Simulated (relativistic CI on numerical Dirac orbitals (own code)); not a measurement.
Slater and spin-orbit integrals, Cf⁴³⁺

Method of calculation: Dirac-Coulomb-Breit CI, separate exchange-only KLI orbitals for each configuration, model QED, unscaled Slater integrals (own radial code, finite nucleus).

Slater integrals F^k, G^k are unscaled and averaged over j, outside the closed core [Ar] 3d10; ζ comes from projecting the Hamiltonian with its Breit term on Σ l·s of the shell.

- 4s2 4p6 4d10 4f9: F^2(4f,4f) = 366540, F^4(4f,4f) = 239600, F^6(4f,4f) = 175440, ζ(4f) = 43016 cm⁻¹; <r>(4f) = 0.288, <r^2>(4f) = 0.09466 (bohr units).
- 4s2 4p6 4d9 4f10: ζ(4d) = 214280, F^2(4f,4f) = 366020, F^4(4f,4f) = 239240, F^6(4f,4f) = 175170, F^2(4d,4f) = 327570, F^4(4d,4f) = 212690, G^1(4d,4f) = 337360, G^3(4d,4f) = 231810, G^5(4d,4f) = 170040, ζ(4f) = 42741 cm⁻¹; <r>(4d) = 0.3066, <r^2>(4d) = 0.1078, <r>(4f) = 0.2883, <r^2>(4f) = 0.09489 (bohr units).
- 4s2 4p5 4d10 4f10: ζ(4p) = 1.9293e+06, F^2(4f,4f) = 366070, F^4(4f,4f) = 239270, F^6(4f,4f) = 175190, F^2(4p,4f) = 335960, G^2(4p,4f) = 270140, G^4(4p,4f) = 196930, ζ(4f) = 42647 cm⁻¹; <r>(4p) = 0.2996, <r^2>(4p) = 0.1021, <r>(4f) = 0.2883, <r^2>(4f) = 0.09487 (bohr units).

Averages of the first 8 configurations, taken without configuration mixing, which lowers the lowest level and can move excited configurations by several eV; other configurations of the list can lie among them:

```csv
Configuration,Parity,States,Average energy above the lowest level (eV)
4s2 4p6 4d10 4f9,odd,2002,53.8
4s2 4p6 4d9 4f10,even,10010,463.8
4s2 4p5 4d10 4f10,odd,6006,920.2
4s2 4p6 4d10 4f7 5s2,odd,3432,769.5
4s 4p6 4d10 4f10,even,2002,1348.8
4p6 4d10 4f11,odd,364,2647.6
4p6 4d10 4f10 5s,even,2002,2999.4
4p6 4d10 4f9 5s2,odd,2002,3366.7
```

The run behind this took 2.4 s of wall time on one thread (processor not recorded).
